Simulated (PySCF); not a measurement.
H$_{6}$OSi$_{3}$, SMILES `O/[SiH]=[SiH]/[SiH3]` (H–O–Si–Si torsion 22°), neutral singlet in the gas phase. 

Z-matrix (Å, degrees):
```
Si
H 1 1.4988
Si 1 2.1974 2 105.89
O 3 1.6415 1 128.98 2 -37.66
H 4 0.9634 3 116.39 1 22.03
H 3 1.4828 4 104.25 5 179.59
Si 1 2.3376 2 111.74 3 107.58
H 7 1.4874 1 114.88 2 -29.27
H 7 1.4881 8 107.37 1 -123.08
H 7 1.4891 8 108.73 9 -116.04
```
Charge 0, spin multiplicity 1.

All levels are single points at this geometry (r2SCAN-D4/def2-TZVP); Pople sets use spherical d functions. Orbital energies aren't observables, and empty levels follow the basis.

B3LYP/3-21G in PySCF gives HOMO (eV) = -5.82.

Task: Estimate the HOMO (eV) from each of these levels: PBE-D3(BJ)/def2-TZVP in PySCF; r2SCAN-D4/def2-TZVP in PySCF; B3LYP/6-31G* in PySCF; M06-2X/6-31G* in PySCF; HF/3-21G in PySCF.

Result: 
```
level                          HOMO (eV)
-----------------------------  ---------
PBE-D3(BJ)/def2-TZVP in PySCF      -5.29
r2SCAN-D4/def2-TZVP in PySCF       -5.46
B3LYP/6-31G* in PySCF              -5.80
M06-2X/6-31G* in PySCF             -6.81
HF/3-21G in PySCF                  -7.83
```
